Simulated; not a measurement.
The bohrium anion Bh- inside a hard spherical wall (all orbitals vanish at R), configuration held at [Rn] 5f14 6d6 7s2 and not refilled when levels cross. Calculated with a radial shooting solver on a logarithmic mesh with Libxc functionals: scalar-relativistic Kohn-Sham, r2SCAN, spin-polarised, spherical densities, finite nucleus; open shells are filled with parallel spins first (spin-orbit coupling, left out, can overturn this in heavy ions); meta-GGA in the generalised Kohn-Sham scheme; Fermi nuclear charge, rms radius 5.97 fm (estimated from 0.836 A^(1/3) + 0.57 fm). Eigenvalues in eV for spin up, with the zero of energy where the potential of the charges vanishes at infinity; a dash marks a level that is unbound or too diffuse for the functional's potential to be trusted. A positive occupied level is held by the wall or, in an anion where self-interaction has pushed it up, behind a barrier. The pressure on the wall is -dE/dV.

R (bohr) = 20: E (hartree) -41485.1492; kinetic (hartree) 52915.564; e(6p) -40.710; e(5f) -31.767; e(7s) -4.123; e(6d) -1.014; e(7p, empty) -; e(7d, empty) -; pressure (GPa) 0.0123
R (bohr) = 12: E (hartree) -41485.1337; kinetic (hartree) 52915.468; e(6p) -38.374; e(5f) -29.520; e(7s) -2.210; e(6d) 1.142; e(7p, empty) 3.426; e(7d, empty) 5.486; pressure (GPa) 0.0234
R (bohr) = 6: E (hartree) -41485.0336; kinetic (hartree) 52915.961; e(6p) -35.154; e(5f) -26.249; e(7s) 0.243; e(6d) 3.931; e(7p, empty) 8.052; e(7d, empty) 18.109; pressure (GPa) 6.41
R (bohr) = 5: E (hartree) -41484.8494; kinetic (hartree) 52916.820; e(6p) -32.349; e(5f) -23.258; e(7s) 2.824; e(6d) 6.442; e(7p, empty) 12.524; e(7d, empty) 27.197; pressure (GPa) 29.5
R (bohr) = 3: E (hartree) -41481.3177; kinetic (hartree) 52931.046; e(6p) -13.720; e(5f) -1.859; e(7s) 33.353; e(6d) 27.887; e(7p, empty) 60.312; e(7d, empty) 99.638; pressure (GPa) 1590
R (bohr) = 1.5: E (hartree) -41387.0480; kinetic (hartree) 53272.655; e(6p) 161.82; e(5f) 143.25; e(7s) 451.11; e(6d) 261.68; e(7p, empty) 571.96; e(7d, empty) 691.40; pressure (GPa) 302000

Timing: 6 timed runs behind this needed 0.42 to 1.1 s of wall time each (median 0.45 s), on one thread (processor not recorded).
